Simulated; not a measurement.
Consider the substitution at a C–N bond: `CNCN` + `BO` → `BOCN` + CH₃NH₂.

Program: an electronic-structure code. Geometries: PBE0-D4/def2-TZVP. ΔE: electronic, gas phase. CCSD(T)/CBS is the MP2 limit (def2-TZVPP, def2-QZVPP) plus CCSD(T) − MP2 in def2-TZVPP, frozen cores. This one scheme is used for every species. One conformer a species, not always the lowest.

```tsv
species	MP2/CBS(def2) energy (Eh)
`CNCN`	-190.23784
`BO`	-101.77518
`BOCN`	-196.29532
CH₃NH₂	-95.71376
```

Question: Work out ΔE.

Answer: ΔE = (-196.29532) + (-95.71376) − (-190.23784) − (-101.77518) = 0.00394 Eh = +0.11 eV. CCSD(T)/CBS gives +0.07 eV.

Largest T1 diagnostic among the species: 0.014.

Leaving LDA and LC-ωPBE aside and taking each functional with its dispersion term where it has one, the values, not all of them listed here, spread over 0.06 eV, from BLYP-D4 to PBE-QIDH. LDA lies +0.05 eV from PBE without D4. The D4 term adds +0.03 eV with B3LYP and +0.02 eV with PBE0; it sums over pairs of atoms, weighted by their polarisabilities, and B3LYP, whose exchange is more repulsive, gets the larger term. In def2-TZVPP, CCSD(T) changes the Hartree–Fock value by +0.08 eV (the triples alone add +0.00 eV) and MP2 changes it by +0.11 eV.

B3LYP here is the variant with VWN-RPA as its local correlation; programs differ in this.

Wall times of runs on species here (5 to 12 atoms): BLYP-D4/def2-TZVPP single point (4 runs), 0.65 to 3 s each; LC-wPBE/def2-TZVPP single point (2 runs), 2.6 to 3.5 s each; CCSD(T)/def2-QZVPP single point, 37 s; PBE0-D4/def2-TZVP vibrational analysis (4 runs), 13 s to 2.9 min each. They ran on 2 threads of Arm Neoverse V1 (where recorded). Some hosts were shared, so the times are rough. The program was a development build.
